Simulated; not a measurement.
System: C₂H₂BCl₂ (charge 0, doublet). It need not be the lowest isomer of its formula. 
Structure (B3LYP-D3(BJ)/def2-TZVP minimum search):
SMILES: C=[C]B(Cl)Cl
```xyz
7

C     -2.6300    -0.5746     0.4765
C     -1.3875    -0.3032     0.2514
B      0.0376     0.0082    -0.0068
Cl     0.4979     1.5792    -0.6602
Cl     1.2837    -1.1899     0.3374
H     -3.1018    -0.3631     1.4353
H     -3.2674    -1.0285    -0.2812
```
Charge 0, spin multiplicity 2.

Wanted: atomisation energy (electronic, to ground-state atoms), in kcal/mol. Correlated levels leave the core frozen unless marked. UHF or UKS for open shells. Spin-orbit coupling is left out. Non-relativistic unless marked X2C. The coupled-cluster limit lacks core correlation, which all-electron functionals hold. CBS(X,Y): correlation extrapolated as X^-3; Hartree-Fock from the larger set.

```json
[
 {"level": "PBE-D4/def2-TZVPD", "program": "unnamed code + dftd4", "atomisation energy (kcal/mol)": "693.2"},
 {"level": "BLYP/def2-TZVPD", "program": "unnamed code", "atomisation energy (kcal/mol)": "656.9"},
 {"level": "revPBE-D4/def2-TZVPD", "program": "unnamed code + dftd4", "atomisation energy (kcal/mol)": "673.6"},
 {"level": "B3LYP-D3(BJ)/def2-TZVPD", "program": "unnamed code + dftd3", "atomisation energy (kcal/mol)": "664.7"},
 {"level": "PBE0/def2-QZVPP", "program": "unnamed code", "atomisation energy (kcal/mol)": "674.6"},
 {"level": "B2GP-PLYP-D4/def2-TZVPD", "program": "unnamed code + dftd4", "atomisation energy (kcal/mol)": "657.2"},
 {"level": "B2PLYP-D3(BJ)/def2-TZVPD", "program": "unnamed code + dftd3", "atomisation energy (kcal/mol)": "659.9"}
]
```

**Question.** What does CCSD(T)/CBS(cc-pV(T+d)Z,cc-pV(Q+d)Z) give?

**Answer.** 658.6 kcal/mol
